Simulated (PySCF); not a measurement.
F4V (SMILES [F][V+]([F])([F])[F]), charge +1, singlet, geometry from GFN2-xTB (such geometries of metal compounds can be far from the true shape) (the multiplicity is a formal guess).

Input for PySCF:
```python
from pyscf import gto, scf, dft

mol = gto.Mole()
mol.atom = '''
    V    -0.000000   -0.000000   -0.000000
    F     1.057870    0.736194   -0.922122
    F     0.755225   -0.971428    0.998671
    F    -0.994290   -0.840294   -0.903700
    F    -0.818805    1.075528    0.827152
'''
mol.basis = 'sto-3g'
mol.charge = 1
mol.spin = 0
mol.verbose = 4
mol.build()

mf = dft.RKS(mol)
mf.xc = 'm06l'
mf.kernel()
```

### Question
Estimate the Mulliken (on the basis functions themselves) charges in atom order that M06L/STO-3G (PySCF) returns for this input.

### Answer
V1 1.11, F2 -0.03, F3 -0.03, F4 -0.03, F5 -0.03

### Question
Give the number of basis functions at the level M06L/STO-3G.

### Answer
38

### Question
Give the total energy at the level M06L/STO-3G.

### Answer
-1327.978441 Ha

### Question
Predict the HOMO-LUMO gap from M06L/STO-3G.

### Answer
7.70 eV
